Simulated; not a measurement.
Abridged output of a molecular run:

```
Functional definition: HF
1512 factors; integrals over basis functions are off by at most 9.1e-4 eV
mean field evaluation 1: about -88242.9836 eV, gradient 3.1e1 eV
mean field evaluation 2: about -88243.2871 eV, gradient 3.2e1 eV
mean field evaluation 4: about -88246.0850 eV, gradient 4.6e0 eV
mean field evaluation 8: about -88246.1700 eV, gradient 4.9e-1 eV
mean field evaluation 16: about -88246.1713 eV, gradient 1.5e-6 eV
mean field -88246.17131762 eV, -3242.9869805191 hartree, gradient 1.5e-6 eV, S^2 0.000000; 0 other end points of the search recorded, 0 dependent functions left out
21 core orbitals not correlated: weight in the atoms' cores, before any rotation towards them, 1.000 or more for the frozen orbitals, at most 0.000 for the correlated occupied ones
reference -88246.17131762 eV, -3242.9869805191 hartree; 20, 20 occupied and 209, 209 virtual orbitals, 1512 factors
second order -25.89194588 eV of doubles, -0.00000000 eV of singles
cycle   1  -25.93279904 eV  change   -4.1e-2 eV  update   1.4e-1
cycle   2  -26.68481093 eV  change   -7.5e-1 eV  update   4.5e-2
cycle   3  -26.88134998 eV  change   -2.0e-1 eV  update   2.7e-2
cycle   4  -26.86220435 eV  change    1.9e-2 eV  update   9.0e-3
cycle   5  -26.85561714 eV  change    6.6e-3 eV  update   5.5e-3
cycle   6  -26.85830118 eV  change   -2.7e-3 eV  update   2.0e-3
cycle   7  -26.85773581 eV  change    5.7e-4 eV  update   1.0e-3
cycle   8  -26.85780549 eV  change   -7.0e-5 eV  update   3.6e-4
cycle   9  -26.85807694 eV  change   -2.7e-4 eV  update   1.4e-4
cycle  10  -26.85803020 eV  change    4.7e-5 eV  update   4.5e-5
perturbative correction -1.25930495 eV, -0.0462786033 hartree
Total energy: -88274.28865276 eV, -3244.0202735272 hartree
```

Its atoms:

Z-matrix (Å, degrees):
```
Si
N 1 1.768
H 1 1.479 2 110.8
H 1 1.479 2 110.8 3 -123.7
H 1 1.482 2 102.6 3 118.1
C 2 1.339 1 128.3 3 61.8
H 2 1.012 1 119.5 3 -118.2
Se 6 1.776 2 126.5 1 -180.0
Cl 6 1.743 2 111.2 1 0.0
```

Task: Which basis set was used?
A. def2-SVPD
B. def2-QZVPP
C. cc-pV(Q+d)Z
D. def2-TZVPP

Result: D. It gives 250 functions.

Task: Write the keys of the input that set method, charge and spin (a neutral closed shell needs none for the last two).

Result: 
```yaml
correlation: {method: ccsd_t}
```

Wall times of runs on this molecule (9 atoms): CCSD(T)/def2-SVP single point, 8 s; CCSD(T)/def2-TZVPP single point, 4.8 min. They ran on 4 threads of Arm Neoverse V1 (where recorded). Some hosts were shared, so the times are rough. The program was a development build.
